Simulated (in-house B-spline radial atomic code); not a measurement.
Levels of two electrons outside the 1s2 core along the 4-electron series, above the ground level 2s2 J0; labels give the leading configuration and J, and a prime marks the next level of the same label. Computed with a B-spline radial code for spherical atoms: configuration interaction with many-body perturbation theory for the core, Breit and QED.

For ions that NIST doesn't list, the configuration is carried over from the isoelectronic series.

| ion | Z | first ionisation energy (eV) | excitation of 2p2 J2' (eV) | core correlation Breit and QED part of 2p2 J2' (eV) | excitation of 2p2 J1 (eV) | core correlation Breit and QED part of 2p2 J1 (eV) | excitation of 2p2 J0 (eV) | core correlation Breit and QED part of 2p2 J0 (eV) | excitation of 2s2p J0 (eV) | core correlation Breit and QED part of 2s2p J0 (eV) |
| --- | --- | --- | --- | --- | --- | --- | --- | --- | --- | --- |
| Fm96+ | 100 | 39962.7 | 13295.3 | -165.64 | 7001.39 | -81.056 | 813.43 | 5.7123 | 296.79 | 0.41053 |
| Md97+ | 101 | 41008.1 | 13966.5 | -173.46 | 7340.74 | -84.713 | 824.59 | 6.7704 | 300.48 | 0.82184 |
| No98+ | 102 | 42077.7 | 14669.7 | -181.59 | 7695.54 | -88.48 | 834.92 | 7.9809 | 303.73 | 1.3029 |
| Lr99+ | 103 | 43171.3 | 15404.1 | -190.14 | 8064.36 | -92.436 | 842.33 | 9.2972 | 305.47 | 1.8334 |
| Rf100+ | 104 | 44291.7 | 16175.7 | -199.06 | 8451.84 | -96.523 | 850.16 | 10.785 | 307.37 | 2.444 |
| Db101+ | 105 | 45438.9 | 16984.2 | -208.41 | 8856.84 | -100.78 | 856.46 | 12.43 | 308.46 | 3.1282 |
| Sg102+ | 106 | 46613.8 | 17831.4 | -218.23 | 9280.11 | -105.24 | 860.92 | 14.239 | 308.57 | 3.8881 |
| Bh103+ | 107 | 47817.5 | 18719.3 | -228.56 | 9722.44 | -109.92 | 863.17 | 16.199 | 307.52 | 4.7174 |
| Hs104+ | 108 | 49051.8 | 19651.5 | -239.17 | 10186 | -114.58 | 864.04 | 18.56 | 305.73 | 5.7404 |
| Mt105+ | 109 | 50314.3 | 20623 | -250.31 | 10665.1 | -119.46 | 857.26 | 21.143 | 300.05 | 6.868 |
| Ds106+ | 110 | 51609.8 | 21643.3 | -261.85 | 11167.2 | -124.42 | 848.12 | 24.072 | 293.12 | 8.1619 |
| Rg107+ | 111 | 52940.5 | 22717 | -273.78 | 11695.1 | -129.4 | 837.78 | 27.469 | 285.52 | 9.6819 |
| Cn108+ | 112 | 54305.0 | 23840.9 | -286.21 | 12244.4 | -134.49 | 820.76 | 31.289 | 274.5 | 11.405 |
| Fl110+ | 114 | ? | ? | ? | ? | ? | ? | ? | ? | ? |
| Mc111+ | 115 | ? | ? | ? | ? | ? | ? | ? | ? | ? |
| Lv112+ | 116 | ? | ? | ? | ? | ? | ? | ? | ? | ? |
| Ts113+ | 117 | 61708.6 | 30358.6 | -355.9 | 15384.3 | -160.75 | 638.57 | 58.976 | 169.44 | 24.169 |
| Og114+ | 118 | 63319.0 | 31866.8 | -371.63 | 16099.3 | -166.22 | 576.3 | 66.388 | 135.17 | 27.625 |

Task: Fill in the row of Fl110+.

Result: first ionisation energy (eV): 57144.7; excitation of 2p2 J2' (eV): 26258; core correlation Breit and QED part of 2p2 J2' (eV): -312.54; excitation of 2p2 J1 (eV): 13418; core correlation Breit and QED part of 2p2 J1 (eV): -144.88; excitation of 2p2 J0 (eV): 769.67; core correlation Breit and QED part of 2p2 J0 (eV): 40.484; excitation of 2s2p J0 (eV): 243.67; core correlation Breit and QED part of 2s2p J0 (eV): 15.602.

Task: Fill in the row of Mc111+.

Result: first ionisation energy (eV): 58624.6; excitation of 2p2 J2' (eV): 27560.1; core correlation Breit and QED part of 2p2 J2' (eV): -326.43; excitation of 2p2 J1 (eV): 14046.6; core correlation Breit and QED part of 2p2 J1 (eV): -150.11; excitation of 2p2 J0 (eV): 735.73; core correlation Breit and QED part of 2p2 J0 (eV): 45.988; excitation of 2s2p J0 (eV): 223.92; core correlation Breit and QED part of 2s2p J0 (eV): 18.139.

Task: Fill in the row of Lv112+.

Result: first ionisation energy (eV): 60144.2; excitation of 2p2 J2' (eV): 28923.7; core correlation Breit and QED part of 2p2 J2' (eV): -340.9; excitation of 2p2 J1 (eV): 14699.8; core correlation Breit and QED part of 2p2 J1 (eV): -155.43; excitation of 2p2 J0 (eV): 690.82; core correlation Breit and QED part of 2p2 J0 (eV): 52.128; excitation of 2s2p J0 (eV): 198.57; core correlation Breit and QED part of 2s2p J0 (eV): 20.985.

Cost: 18 timed runs behind this needed 21 s to 2.3 min of wall time each (median 62 s), on one thread of Intel Xeon Platinum 8559C (Emerald Rapids), where recorded. Some hosts were shared with other jobs.
